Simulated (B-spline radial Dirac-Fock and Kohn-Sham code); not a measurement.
Form factor and incoherent scattering function of Co⁺

System: cobalt as Co⁺ in the configuration 1s2 2s2 2p6 3s2 3p6 3d7 4s1 (not the ground configuration).

The run's input, task.json:

```json
{"items": [{
  "Z": 27,
  "q": 1,
  "cfg": [[1, 0, 2], [2, 0, 2], [2, 1, 6], [3, 0, 2], [3, 1, 6], [3, 2, 7], [4, 0, 1]],
  "A": 59,
  "rrms": 3.7875,
  "do": ["scatter"],
  "s": [0.0, 0.05, 0.1, 0.15, 0.2, 0.25, 0.3, 0.35, 0.4, 0.45, 0.5, 0.6, 0.7, 0.8, 0.9, 1.0, 1.1, 1.2, 1.4, 1.6, 1.8, 2.0, 2.5, 3.0, 3.5, 4.0, 5.0, 6.0],
  "pz": [0, 0.1, 0.2, 0.3, 0.4, 0.5, 0.6, 0.8, 1.0, 1.2, 1.4, 1.6, 1.8, 2.0, 2.5, 3.0, 4.0, 5.0, 7.0, 10.0, 15.0, 20.0, 30.0, 40.0, 60.0, 100.0],
  "hv_scatter": [1000, 2000, 5000, 17479.3, 30000, 50000, 100000, 200000]
}]}
```

Launch: `python xray_run.py task.json out`

Calculated with an atomic code on a B-spline grid, using Dirac-Fock orbitals of the configuration average with a finite nucleus. f₀ is the Fourier transform of the spherical electron density, S the Waller-Hartree incoherent function, and s = sin θ/λ.

| s (Å⁻¹) | f₀ | S |
| --- | --- | --- |
| 0 | 26.000 | 0.000 |
| 0.05 | 25.561 | 0.601 |
| 0.1 | 24.401 | 1.935 |
| 0.15 | 22.843 | 3.382 |
| 0.2 | 21.141 | 4.792 |
| 0.25 | 19.424 | 6.174 |
| 0.3 | 17.754 | 7.497 |
| 0.35 | 16.171 | 8.732 |
| 0.4 | 14.706 | 9.871 |
| 0.45 | 13.381 | 10.923 |
| 0.5 | 12.205 | 11.895 |
| 0.6 | 10.301 | 13.618 |
| 0.7 | 8.925 | 15.065 |
| 0.8 | 7.952 | 16.255 |
| 0.9 | 7.258 | 17.228 |
| 1 | 6.738 | 18.031 |
| 1.1 | 6.319 | 18.711 |
| 1.2 | 5.951 | 19.302 |
| 1.4 | 5.270 | 20.306 |
| 1.6 | 4.612 | 21.143 |
| 1.8 | 3.987 | 21.845 |
| 2 | 3.423 | 22.426 |
| 2.5 | 2.365 | 23.451 |
| 3 | 1.763 | 24.070 |
| 3.5 | 1.441 | 24.477 |
| 4 | 1.258 | 24.779 |
| 5 | 1.033 | 25.218 |
| 6 | 0.853 | 25.512 |

f₀ starts at the number of electrons, 26, and has fallen to half at s ≈ 0.47 Å⁻¹. The sum of ⟨r²⟩ over the electrons is 24.70 bohr².
